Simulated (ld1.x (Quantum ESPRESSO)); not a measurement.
Building the ultrasoft potential for Li (Z = 3) (LDA (PZ), scalar-relativistic).

ld1.x (Quantum ESPRESSO) 7.5 was run on this input:

```
&input
   title='Li', zed=3., rel=1, dft='PZ', iswitch=3,
   config='[He] 2s0.75 2p0.25 3d-2',
   nld=3, rlderiv=5.15, eminld=-6.0, emaxld=5.0, deld=0.02
 /
 &inputp
   pseudotype=3, tm=.true., lloc=-1, rcloc=3.40,
   nlcc=.false.,
   file_pseudopw='Li.UPF', file_wfcaegen='ae.wfc', file_wfcncgen='nc.wfc', file_beta='beta', file_chi='chi', file_wfcusgen='us.wfc'
 /
6
1S  1  0   2.00   0.00  1.05  1.15  0.0
2S  2  0   0.75   0.00  1.05  1.15  0.0
2P  2  1   0.25   0.00  3.90  4.75  0.0
2P  2  1   0.00   1.30  3.90  4.75  0.0
3D  3  2  -2.00   0.35  3.85  4.45  0.0
3D  3  2  -2.00   2.60  3.85  4.45  0.0
 &test
   configts(1)='1s2 2s0.75 2p0.25'
 /
```

Command:

```bash
ld1.x < Li.in > Li.out
```

Output (shortened: banner, matrices, multipoles, cross overlaps and the repeated all-electron block are left out):

```
[... start of the log left out ...]
      Wfc-us  3D rcutus= 4.488  Estimated cut-off energy=     5.52 Ry

      Wfc   3D  rcut= 3.863  Using Troullier-Martins method
      Wfc-us  3D rcutus= 4.488  Estimated cut-off energy=     6.62 Ry

       Warning: n=1, l=0 expected 0 nodes, found 1
       Setting wfc to zero for this iteration
       (This warning will only be printed once per wavefunction)

     ------------------- End of pseudopotential generation -------------------

     Computing logarithmic derivative in   5.18182
       Zero norm: self consistency problem; state:  1 (l=  0, j=0.0)
       Zero norm: self consistency problem; state:  1 (l=  0, j=0.0)

       Warning: n=2, l=0 expected 1 nodes, found 2
       Setting wfc to zero for this iteration
       (This warning will only be printed once per wavefunction)

       Zero norm: self consistency problem; state:  2 (l=  0, j=0.0)

       Warning: n=2, l=1 expected 0 nodes, found 1
       Setting wfc to zero for this iteration
       (This warning will only be printed once per wavefunction)

       Zero norm: self consistency problem; state:  3 (l=  1, j=0.0)
       Zero norm: self consistency problem; state:  3 (l=  1, j=0.0)
       Zero norm: self consistency problem; state:  1 (l=  0, j=0.0)
       Zero norm: self consistency problem; state:  1 (l=  0, j=0.0)

 %%%%%%%%%%%%%%%%%%%%%%%%%%%%%%%%%%%%%%%%%%%%%%%%%%%%%%%%%%%%%%%%%%%%%%%%%%%%%%
     Error in routine chargeps (1):
     negative rho
 %%%%%%%%%%%%%%%%%%%%%%%%%%%%%%%%%%%%%%%%%%%%%%%%%%%%%%%%%%%%%%%%%%%%%%%%%%%%%%

     stopping ...
```

The run stopped because the pseudo-density turned negative during the self-consistent test, most likely because a state had been found with a wrong node count and its wave set to zero before.

The run took about 0.33 s on one core of a shared server CPU.
